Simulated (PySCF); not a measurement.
# Structure from NMR data

The spectra below were simulated for a compound C₉H₁₀.

¹H NMR (300 MHz, computed): δ 7.15 (m, 1H), 7.07 (m, 1H), 7.01 (s, 1H), 3.14 (m, 2H), 3.12 (m, 2H), 2.36 (s, 3H).

¹³C{¹H} NMR (computed): δ 150.1 (C), 146.9 (C), 141.7 (C), 133.3 (CH), 128.3 (CH), 127.6 (CH), 30.7 (CH2), 30.5 (CH2), 24.0 (CH3).

PySCF calculation with PBE0-D3(BJ)/def2-SVP structure and shieldings: GIAO PBE0/pcSseg-1; equivalent nuclei averaged, a single conformation, relativity neglected, no solvent model.

Chemical shifts δ = σref − σ; ¹H (31.27 ppm) and ¹³C (184.41 ppm) vs TMS, all at this level.

Which of these isomers gave the spectra?
A. C=C/C=C/C(=C)C#CC
B. Cc1ccc2c(c1)CC2
C. C=Cc1ccccc1C
D. C#CC#CCC(=C)CC

Answers

B. 

- Rings plus π bonds: 5 (2 rings in the answer).
- 9 carbon signals for 9 carbons: no two carbons are equivalent.
- Carbon types of the structure: 3 × C, 3 × CH, 2 × CH2, 1 × CH3, which accounts for all hydrogens.
- δC 150.1, 146.9, 141.7: substituted aromatic carbon.
- δC 133.3, 128.3, 127.6: aromatic CH; the aromatic region.
- δC 30.7, 30.5: sp3 CH2 on an aromatic ring; saturated and bonded to C and H only.
- δH 7.15, 7.07, 7.01: hydrogen on an aromatic CH; ring-current deshielding.
- δH 2.36: hydrogen on a methyl carbon on an aromatic ring; benzylic-type position, deshielded by the ring.

The others: C=Cc1ccccc1C would give 8 signals for carbon-bound and other non-exchanging H, not 6; C=C/C=C/C(=C)C#CC would give 8 signals for carbon-bound and other non-exchanging H, not 6; C#CC#CCC(=C)CC has carbons computed at 154.5, 120.0, 77.3, 73.9, 72.6, 70.3, 32.0, 27.4, 14.1, with a different DEPT pattern.

Shifts are as computed. Against solution values, carbons near 30 ppm lie about +2 ppm off and those near 130 ppm about +5 ppm. Of 1211 compounds with measured shifts, 218 miss one by over three times the rms of a fit or turn the order of signals round; such compounds aren't used in these exercises. Multiplicities follow the n + 1 count of equivalent neighbours, as no J values were calculated; m marks all less simple cases, F and P coupling included.

Cost: 4 timed runs behind this (PBE0/pcSseg-1 NMR shielding; inputs of 19 atoms) took 27 to 60 s of wall time each, on one thread of Arm Neoverse N1 (where recorded). Some hosts were shared, so the times are rough.
